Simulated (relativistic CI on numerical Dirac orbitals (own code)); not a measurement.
## Fm²⁺: 5d photoemission

Computed with this model: Dirac-Coulomb-Breit CI, orbitals from a KLI potential per configuration, QED by a radiative potential, valence Slater integrals scaled by 0.8, multiplet model of photoemission in the sudden approximation; configurations [Rn] 5f12 → [Xe] 4f14 5d9 5f12 6s2 6p6; 300 K; Lorentzian 1.12 eV and Gaussian 0.6 eV FWHM. Energies are those of the free ion, without screening or charge transfer. The energies are binding energies and can lie tens of eV above those of solids. S is read from ⟨S²⟩ = S(S + 1).

free ion: ground-state S = 0.98, centroid 164.92 eV. Peaks (eV, height): 154.0 (100), 156.4 (69), 158.8 (41), 163.0 (55), 165.4 (42), 174.0 (56), 175.6 (80), 179.2 (54).

Strongest unbroadened transitions for free ion:

```
Energy (eV)  Relative strength
     153.88              100.0
     154.20               17.9
     154.57               22.0
     156.36               50.3
     157.44               36.1
     158.44               15.2
     159.08               23.0
     159.90               10.0
     160.50                9.9
     162.95               20.7
     162.97               18.4
     163.84               10.2
     164.32               19.1
     165.47               37.2
     173.89               55.0
     175.20               44.8
     175.83               64.7
     179.30               66.2
```
